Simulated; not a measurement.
## Nudged elastic band run: BClFH₄N

Input file:

```yaml
crystal:
  periodic: [false, false, false]
  atoms:
    - { symbol: B, position_ang: [0.032859, -0.353581, -0.47599] }
    - { symbol: F, position_ang: [-0.106264, -0.107747, 0.838556] }
    - { symbol: "N", position_ang: [1.301211, -0.40269, -1.068084] }
    - { symbol: H, position_ang: [2.15063, -0.252024, -0.528478] }
    - { symbol: H, position_ang: [1.445524, -0.585292, -2.057174] }
    - { symbol: Cl, position_ang: [-1.435496, -0.61822, -1.454771] }
    - { symbol: H, position_ang: [-0.186944, 2.746967, 2.379138] }
    - { symbol: H, position_ang: [-0.20072, 2.078887, 2.036003] }
basis:
  gaussian: { orbitals: "6-31G*" }
hamiltonian:
  xc: pbe
neb:
  order_check: false
  images: 5
  f_tol: 0.03
  max_iterations: 60
  final_atoms:
    - { symbol: B, position_ang: [0.18968052, 0.75748198, -0.51424841] }
    - { symbol: F, position_ang: [0.05749957, 0.33776297, 2.26484987] }
    - { symbol: "N", position_ang: [1.25764672, -0.00749599, -0.97040609] }
    - { symbol: H, position_ang: [1.18954012, -0.99783854, -1.19940167] }
    - { symbol: H, position_ang: [2.20215992, 0.36917554, -1.01562259] }
    - { symbol: Cl, position_ang: [-1.44859041, -0.00706605, -0.44134883] }
    - { symbol: H, position_ang: [0.28970567, 1.91791425, -0.24148927] }
    - { symbol: H, position_ang: [-0.7368421, 0.13636584, 1.78686698] }
  initial_path:
    images:
      - { positions_ang: [[0.032859, -0.353581, -0.47599], [-0.106264, -0.107747, 0.838556], [1.301211, -0.40269, -1.068084], [2.15063, -0.252024, -0.528478], [1.445524, -0.585292, -2.057174], [-1.435496, -0.61822, -1.454771], [-0.186944, 2.746967, 2.379138], [-0.20072, 2.078887, 2.036003]] }
      - { positions_ang: [[0.0216013, -0.23234445, -0.30269443], [-0.05019574, -0.01468127, 1.1273366], [1.30454529, -0.2955794, -0.97074585], [2.02039632, -0.50968153, -0.67050692], [1.55030432, -0.12362317, -1.7575583], [-1.50550188, -0.43206737, -1.2438872], [-0.17702459, 2.31559671, 1.71343647], [-0.16332502, 1.79868049, 1.77381964]] }
      - { positions_ang: [[0.0103436, -0.1111079, -0.12939886], [0.00587251, 0.07838445, 1.4161172], [1.30787958, -0.1884688, -0.87340769], [1.89016265, -0.76733907, -0.81253583], [1.65508464, 0.33804567, -1.45794261], [-1.57550776, -0.24591475, -1.0330034], [-0.16710519, 1.88422643, 1.04773493], [-0.12593005, 1.51847397, 1.51163627]] }
      - { positions_ang: [[-0.00091409, 0.01012865, 0.0438967], [0.06194077, 0.17145018, 1.7048978], [1.31121387, -0.0813582, -0.77606954], [1.75992897, -1.0249966, -0.95456475], [1.75986497, 0.7997145, -1.15832691], [-1.64551364, -0.05976212, -0.8221196], [-0.15718578, 1.45285614, 0.3820334], [-0.08853507, 1.23826746, 1.24945291]] }
      - { positions_ang: [[0.06261744, 0.25924643, -0.14215167], [0.06046037, 0.22688777, 1.89154849], [1.29335816, -0.05673746, -0.84084839], [1.56979936, -1.01594391, -1.03617706], [1.90729662, 0.65620152, -1.1107588], [-1.57987257, -0.04219677, -0.69519601], [-0.00822197, 1.60787551, 0.17419251], [-0.30463741, 0.87096692, 1.42859093]] }
      - { positions_ang: [[0.12614898, 0.5083642, -0.32820004], [0.05897997, 0.28232537, 2.07819918], [1.27550244, -0.03211673, -0.90562724], [1.37966974, -1.00689123, -1.11778936], [2.05472827, 0.51268853, -1.06319069], [-1.51423149, -0.02463141, -0.56827242], [0.14074185, 1.76289488, -0.03364838], [-0.52073975, 0.50366638, 1.60772896]] }
      - { positions_ang: [[0.18968052, 0.75748198, -0.51424841], [0.05749957, 0.33776297, 2.26484987], [1.25764672, -0.00749599, -0.97040609], [1.18954012, -0.99783854, -1.19940167], [2.20215992, 0.36917554, -1.01562259], [-1.44859041, -0.00706605, -0.44134883], [0.28970567, 1.91791425, -0.24148927], [-0.7368421, 0.13636584, 1.78686698]] }
```

Run as:

```bash
$ dft run input.yaml --threads 1 --pin off --max-ram 2048MiB --backend cpu --events-out ev --progress --plain --runs-dir out
```

Output, in part (warnings, iteration lines):

```
NEB end point (image 0): max|allowed force component| = 2.549e-2 eV/Å (the criterion of neb.relax_end_points is 1.000e-2)
NEB end point (image 6): max|allowed force component| = 9.752e-3 eV/Å (the criterion of neb.relax_end_points is 1.000e-2)
NEB iter   1: max|band force component| = 2.035e1 eV/Å  barrier→ = 5.8981 eV  barrier← = 4.5289 eV  Δτ_max = 0.2000 Å  (181 SCF iters)
NEB iter   2: max|band force component| = 2.783e0 eV/Å  barrier→ = 3.1834 eV  barrier← = 1.8142 eV  Δτ_max = 0.2000 Å  (164 SCF iters)
NEB iter   3: max|band force component| = 1.444e0 eV/Å  barrier→ = 2.7449 eV  barrier← = 1.3757 eV  Δτ_max = 0.1989 Å  (165 SCF iters)
NEB iter   4: max|band force component| = 2.564e0 eV/Å  barrier→ = 2.2740 eV  barrier← = 0.9048 eV  Δτ_max = 0.1000 Å  (160 SCF iters)
NEB iter   5: max|band force component| = 2.719e0 eV/Å  barrier→ = 2.2574 eV  barrier← = 0.8881 eV  Δτ_max = 0.0503 Å  (143 SCF iters)
NEB iter   6: max|band force component| = 1.894e0 eV/Å  barrier→ = 2.2869 eV  barrier← = 0.9176 eV  Δτ_max = 0.0998 Å  (139 SCF iters)
NEB iter   7: max|band force component| = 7.990e-1 eV/Å  barrier→ = 2.2467 eV  barrier← = 0.8775 eV  Δτ_max = 0.1300 Å  (140 SCF iters)
NEB iter   8: max|band force component| = 6.568e-1 eV/Å  barrier→ = 2.0725 eV  barrier← = 0.7033 eV  Δτ_max = 0.1567 Å  (135 SCF iters)
NEB iter   9: max|band force component| = 6.414e-1 eV/Å  barrier→ = 1.9787 eV  barrier← = 0.6095 eV  CI = image 4  Δτ_max = 0.1981 Å  (138 SCF iters)
NEB iter  10: max|band force component| = 8.980e-1 eV/Å  barrier→ = 2.0532 eV  barrier← = 0.6840 eV  CI = image 4  Δτ_max = 0.1967 Å  (145 SCF iters)
NEB iter  11: max|band force component| = 8.895e-1 eV/Å  barrier→ = 2.0972 eV  barrier← = 0.7279 eV  CI = image 4  Δτ_max = 0.1986 Å  (144 SCF iters)
NEB iter  12: max|band force component| = 1.405e0 eV/Å  barrier→ = 2.5035 eV  barrier← = 1.1342 eV  CI = image 4  Δτ_max = 0.1006 Å  (152 SCF iters)
NEB iter  13: max|band force component| = 1.387e0 eV/Å  barrier→ = 2.6767 eV  barrier← = 1.3075 eV  CI = image 4  Δτ_max = 0.1010 Å  (138 SCF iters)
NEB iter  14: max|band force component| = 1.056e0 eV/Å  barrier→ = 2.7320 eV  barrier← = 1.3628 eV  CI = image 4  Δτ_max = 0.1014 Å  (141 SCF iters)
NEB iter  15: max|band force component| = 6.585e-1 eV/Å  barrier→ = 2.6617 eV  barrier← = 1.2925 eV  CI = image 4  Δτ_max = 0.1561 Å  (138 SCF iters)
NEB iter  16: max|band force component| = 1.216e0 eV/Å  barrier→ = 2.6864 eV  barrier← = 1.3172 eV  CI = image 4  Δτ_max = 0.0780 Å  (139 SCF iters)
NEB iter  17: max|band force component| = 8.842e-1 eV/Å  barrier→ = 2.6139 eV  barrier← = 1.2447 eV  CI = image 4  Δτ_max = 0.0755 Å  (139 SCF iters)
NEB iter  18: max|band force component| = 2.262e-1 eV/Å  barrier→ = 2.6130 eV  barrier← = 1.2437 eV  CI = image 4  Δτ_max = 0.0334 Å  (137 SCF iters)
NEB iter  19: max|band force component| = 1.953e-1 eV/Å  barrier→ = 2.6045 eV  barrier← = 1.2353 eV  CI = image 4  Δτ_max = 0.0561 Å  (136 SCF iters)
NEB iter  20: max|band force component| = 1.835e-1 eV/Å  barrier→ = 2.5929 eV  barrier← = 1.2237 eV  CI = image 4  Δτ_max = 0.0768 Å  (135 SCF iters)
NEB iter  21: max|band force component| = 2.065e-1 eV/Å  barrier→ = 2.5774 eV  barrier← = 1.2081 eV  CI = image 4  Δτ_max = 0.0768 Å  (138 SCF iters)
NEB iter  22: max|band force component| = 2.254e-1 eV/Å  barrier→ = 2.5586 eV  barrier← = 1.1894 eV  CI = image 4  Δτ_max = 0.1526 Å  (140 SCF iters)
NEB iter  23: max|band force component| = 2.493e-1 eV/Å  barrier→ = 2.5165 eV  barrier← = 1.1473 eV  CI = image 4  Δτ_max = 0.1524 Å  (135 SCF iters)
NEB iter  24: max|band force component| = 3.840e-1 eV/Å  barrier→ = 2.4814 eV  barrier← = 1.1121 eV  CI = image 4  Δτ_max = 0.0768 Å  (142 SCF iters)
NEB iter  25: max|band force component| = 4.549e-1 eV/Å  barrier→ = 2.4567 eV  barrier← = 1.0875 eV  CI = image 4  Δτ_max = 0.0769 Å  (139 SCF iters)
NEB iter  26: max|band force component| = 4.969e-1 eV/Å  barrier→ = 2.4328 eV  barrier← = 1.0636 eV  CI = image 4  Δτ_max = 0.0769 Å  (140 SCF iters)
NEB iter  27: max|band force component| = 5.152e-1 eV/Å  barrier→ = 2.4105 eV  barrier← = 1.0413 eV  CI = image 4  Δτ_max = 0.0769 Å  (140 SCF iters)
NEB iter  28: max|band force component| = 5.083e-1 eV/Å  barrier→ = 2.3914 eV  barrier← = 1.0221 eV  CI = image 4  Δτ_max = 0.0769 Å  (143 SCF iters)
NEB iter  29: max|band force component| = 4.670e-1 eV/Å  barrier→ = 2.3796 eV  barrier← = 1.0104 eV  CI = image 4  Δτ_max = 0.0769 Å  (141 SCF iters)
NEB iter  30: max|band force component| = 3.703e-1 eV/Å  barrier→ = 2.3746 eV  barrier← = 1.0054 eV  CI = image 4  Δτ_max = 0.1540 Å  (142 SCF iters)
NEB iter  31: max|band force component| = 4.241e-1 eV/Å  barrier→ = 2.3683 eV  barrier← = 0.9991 eV  CI = image 4  Δτ_max = 0.1364 Å  (146 SCF iters)
NEB iter  32: max|band force component| = 3.940e-1 eV/Å  barrier→ = 2.3629 eV  barrier← = 0.9936 eV  CI = image 4  Δτ_max = 0.1551 Å  (140 SCF iters)
NEB iter  33: max|band force component| = 7.267e-1 eV/Å  barrier→ = 2.3586 eV  barrier← = 0.9893 eV  CI = image 4  Δτ_max = 0.0765 Å  (146 SCF iters)
NEB iter  34: max|band force component| = 4.619e-1 eV/Å  barrier→ = 2.3562 eV  barrier← = 0.9869 eV  CI = image 4  Δτ_max = 0.0769 Å  (140 SCF iters)
NEB iter  35: max|band force component| = 3.597e-1 eV/Å  barrier→ = 2.3538 eV  barrier← = 0.9845 eV  CI = image 4  Δτ_max = 0.0767 Å  (142 SCF iters)
NEB iter  36: max|band force component| = 3.075e-1 eV/Å  barrier→ = 2.3522 eV  barrier← = 0.9830 eV  CI = image 4  Δτ_max = 0.0765 Å  (143 SCF iters)
NEB iter  37: max|band force component| = 2.495e-1 eV/Å  barrier→ = 2.3511 eV  barrier← = 0.9819 eV  CI = image 4  Δτ_max = 0.1521 Å  (134 SCF iters)
NEB iter  38: max|band force component| = 2.875e-1 eV/Å  barrier→ = 2.3504 eV  barrier← = 0.9812 eV  CI = image 4  Δτ_max = 0.0769 Å  (130 SCF iters)
NEB iter  39: max|band force component| = 1.752e-1 eV/Å  barrier→ = 2.3502 eV  barrier← = 0.9809 eV  CI = image 4  Δτ_max = 0.0773 Å  (133 SCF iters)
NEB iter  40: max|band force component| = 1.005e-1 eV/Å  barrier→ = 2.3501 eV  barrier← = 0.9809 eV  CI = image 4  Δτ_max = 0.1556 Å  (132 SCF iters)
NEB iter  41: max|band force component| = 9.016e-1 eV/Å  barrier→ = 2.3501 eV  barrier← = 0.9809 eV  CI = image 4  Δτ_max = 0.0780 Å  (121 SCF iters)
NEB iter  42: max|band force component| = 3.074e-1 eV/Å  barrier→ = 2.3501 eV  barrier← = 0.9809 eV  CI = image 4  Δτ_max = 0.1533 Å  (119 SCF iters)
NEB iter  43: max|band force component| = 2.834e-1 eV/Å  barrier→ = 2.3501 eV  barrier← = 0.9809 eV  CI = image 4  Δτ_max = 0.1561 Å  (113 SCF iters)
NEB iter  44: max|band force component| = 1.824e-1 eV/Å  barrier→ = 2.3501 eV  barrier← = 0.9809 eV  CI = image 4  Δτ_max = 0.1543 Å  (117 SCF iters)
NEB iter  45: max|band force component| = 2.119e-1 eV/Å  barrier→ = 2.3501 eV  barrier← = 0.9809 eV  CI = image 4  Δτ_max = 0.1538 Å  (116 SCF iters)
NEB iter  46: max|band force component| = 3.122e-1 eV/Å  barrier→ = 2.3501 eV  barrier← = 0.9809 eV  CI = image 4  Δτ_max = 0.2000 Å  (114 SCF iters)
NEB iter  47: max|band force component| = 4.082e-1 eV/Å  barrier→ = 2.3501 eV  barrier← = 0.9809 eV  CI = image 4  Δτ_max = 0.2000 Å  (120 SCF iters)
NEB iter  48: max|band force component| = 5.220e-1 eV/Å  barrier→ = 2.3501 eV  barrier← = 0.9809 eV  CI = image 4  Δτ_max = 0.2000 Å  (114 SCF iters)
NEB iter  49: max|band force component| = 1.080e0 eV/Å  barrier→ = 2.3501 eV  barrier← = 0.9809 eV  CI = image 4  Δτ_max = 0.0971 Å  (121 SCF iters)
NEB iter  50: max|band force component| = 2.891e-1 eV/Å  barrier→ = 2.3501 eV  barrier← = 0.9809 eV  CI = image 4  Δτ_max = 0.1902 Å  (112 SCF iters)
NEB iter  51: max|band force component| = 2.721e-1 eV/Å  barrier→ = 2.3501 eV  barrier← = 0.9809 eV  CI = image 4  Δτ_max = 0.1936 Å  (114 SCF iters)
NEB iter  52: max|band force component| = 2.636e-1 eV/Å  barrier→ = 2.3501 eV  barrier← = 0.9809 eV  CI = image 4  Δτ_max = 0.1892 Å  (114 SCF iters)
NEB iter  53: max|band force component| = 2.431e-1 eV/Å  barrier→ = 2.3501 eV  barrier← = 0.9809 eV  CI = image 4  Δτ_max = 0.1845 Å  (112 SCF iters)
NEB iter  54: max|band force component| = 2.733e-1 eV/Å  barrier→ = 2.3501 eV  barrier← = 0.9809 eV  CI = image 4  Δτ_max = 0.0908 Å  (120 SCF iters)
NEB iter  55: max|band force component| = 3.018e-1 eV/Å  barrier→ = 2.3501 eV  barrier← = 0.9809 eV  CI = image 4  Δτ_max = 0.0941 Å  (112 SCF iters)
NEB iter  56: max|band force component| = 3.072e-1 eV/Å  barrier→ = 2.3501 eV  barrier← = 0.9809 eV  CI = image 4  Δτ_max = 0.1864 Å  (115 SCF iters)
NEB iter  57: max|band force component| = 2.821e-1 eV/Å  barrier→ = 2.3501 eV  barrier← = 0.9809 eV  CI = image 4  Δτ_max = 0.1819 Å  (116 SCF iters)
NEB iter  58: max|band force component| = 2.844e-1 eV/Å  barrier→ = 2.3501 eV  barrier← = 0.9809 eV  CI = image 4  Δτ_max = 0.1820 Å  (111 SCF iters)
NEB iter  59: max|band force component| = 3.255e-1 eV/Å  barrier→ = 2.3501 eV  barrier← = 0.9809 eV  CI = image 4  Δτ_max = 0.1807 Å  (112 SCF iters)
NEB iter  60: max|band force component| = 2.669e-1 eV/Å  barrier→ = 2.3501 eV  barrier← = 0.9809 eV  CI = image 4  Δτ_max = 0.1803 Å  (112 SCF iters)
Error: NEB band did not converge after 60 iterations: max|band force component| = 2.67e-1 eV/Å (threshold 3.0e-2); raise `neb.max_iterations` in a new run, which can start from the last band evaluated (`neb.initial_path`, with `crystal.atoms` and `neb.final_atoms` set to its first and last images), …
```

It did not converge within its limit. The band didn't meet its force threshold, so its energies are provisional: the largest band force was still 0.27 eV/Å, and over the last iterations the top stayed at 2.35 eV. Neighbouring images lie up to 3.6 Å apart, so the band is torn or far too coarse. The orbitals stay closed-shell, which can raise the energy where a bond breaks towards radicals; this wasn't checked here.

Final band (atoms are numbered from 1 in the order of the input):

| image | path coordinate (Å) | energy (eV) | B1–F2 (Å) | H7–H8 (Å) | B1–H7 (Å) |
| --- | --- | --- | --- | --- | --- |
| 0 | 0.00 | 0.00 | 1.34 | 0.75 | 4.22 |
| 1 | 3.58 | 0.03 | 1.34 | 0.75 | 4.09 |
| 2 | 7.15 | 0.72 | 1.33 | 0.75 | 5.62 |
| 3 | 10.76 | 0.00 | 1.34 | 0.75 | 4.51 |
| 4 | 14.36 | 2.35 | 1.69 | 1.02 | 1.35 |
| 5 | 15.62 | 1.45 | 2.86 | 1.95 | 1.21 |
| 6 | 16.88 | 1.37 | 2.81 | 2.89 | 1.20 |

Run time: 8.7 min on 1 thread of Arm Neoverse V1, with other jobs on the host, peak memory 0.11 GiB.
